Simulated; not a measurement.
`C/C=[N]\[InH2]` + NH₃ → `[NH2][InH2]` + `CC=N`  (ligand exchange at the In–N bond)

Calculated with an electronic-structure code (gas phase, PBE0-D4/def2-TZVP geometries, no zero-point term in ΔE). CCSD(T)/CBS is the MP2 limit (def2-TZVPP, def2-QZVPP) plus CCSD(T) − MP2 in def2-TZVPP, frozen cores. This one scheme is used for every species. DFT in def2-TZVPP. B3LYP here is the variant with VWN-RPA as its local correlation; programs differ in this. HSE06 is defined as in plane-wave codes. Elements past krypton have def2 core potentials. For In outer-core shells are correlated without core-valence functions, which leaves a few kJ/mol of doubt a bond. Each species was taken in one conformer, which may not be the lowest.

`C/C=[N]\[InH2]`:

Z-matrix (Å, degrees):
```
C
C 1 1.500
H 1 1.095 2 110.2
H 1 1.092 2 111.1 3 121.3
H 1 1.095 2 110.2 3 -117.5
N 2 1.249 1 128.2 3 -121.4
H 2 1.106 1 113.2 3 58.6
In 6 2.028 2 141.0 1 0.0
H 8 1.714 6 115.1 2 95.4
H 8 1.714 6 115.1 2 -95.6
```

NH₃:

Cartesian coordinates in Å:
```
N 0.123 -0.249 -0.046
H -0.851 -0.252 -0.326
H 0.150 0.006 0.933
H 0.578 0.495 -0.561
```

`[NH2][InH2]`:

Cartesian coordinates in Å:
```
N 0.767 0.714 -0.121
In -0.692 -0.643 0.110
H 0.726 1.489 -0.761
H 1.637 0.705 0.386
H -0.368 -1.865 1.265
H -2.069 -0.400 -0.878
```

`CC=N`:

```xyz
8

C     0.794   -0.035   -0.201
C    -0.553   -0.319    0.378
N    -1.618    0.341    0.223
H     1.132   -0.881   -0.808
H     0.784    0.864   -0.820
H     1.531    0.092    0.598
H    -0.614   -1.210    1.012
H    -1.456    1.149   -0.382
```

```tsv
level	ΔE (kcal/mol)	difference from CCSD(T)/CBS
B3LYP-D4	-2.3	0.7
r2SCANh-D4	-2.8	0.2
r2SCAN0-D4	-3.2	-0.2
BHLYP-D4	-3.1	-0.1
B2PLYP	-3.1	-0.1
PBE-QIDH	-3.4	-0.4
HSE06	-3.4	-0.4
LC-ωPBE	-4.9	-1.9
HF/def2-SVP	-4.1	-1.1
HF/CBS(def2)	-4.8	-1.8
CCSD(T)/CBS	-3.0	0
```

Largest T1 diagnostic among the species: 0.017.

From r2SCAN to r2SCAN0 (25 % exact exchange), in def2-TZVPP and without D4, ΔE moves by −0.7 kcal/mol. The D4 term adds +1.1 kcal/mol with B3LYP and +0.6 kcal/mol with PBE0; it sums over pairs of atoms, weighted by their polarisabilities, and B3LYP, whose exchange is more repulsive, gets the larger term. Leaving LDA and LC-ωPBE aside and taking each functional with its dispersion term where it has one, the values, not all of them listed here, spread over 2.7 kcal/mol, from ωB97X-V to BLYP-D4.

CCSD(T)/CBS has its own doubt, a few kJ/mol and more with outer-core shells, so smaller differences from it don't rank the levels.

Wall-clock times of runs on species here (4 to 10 atoms): BLYP-D4/def2-TZVPP single point (4 runs), 0.46 to 1.1 s each on 2 to 4 threads; PBE0-D4/def2-TZVPP single point (4 runs), 0.46 to 1.2 s each on 2 to 4 threads; B3LYP-D4/def2-TZVPP single point (4 runs), 0.83 to 1.9 s each on 2 to 4 threads; wB97X-V/def2-TZVPP single point (4 runs), 1.9 to 3.9 s each on 2 to 4 threads; CCSD(T)/def2-QZVPP single point, 10 s on 2 threads; PBE0-D4/def2-TZVP vibrational analysis (4 runs), 7.5 to 63 s each on 2 to 4 threads. They ran on AMD EPYC 7R13 or Intel Xeon 6975P-C (where recorded). Some hosts were shared with other jobs. The program was a development build.
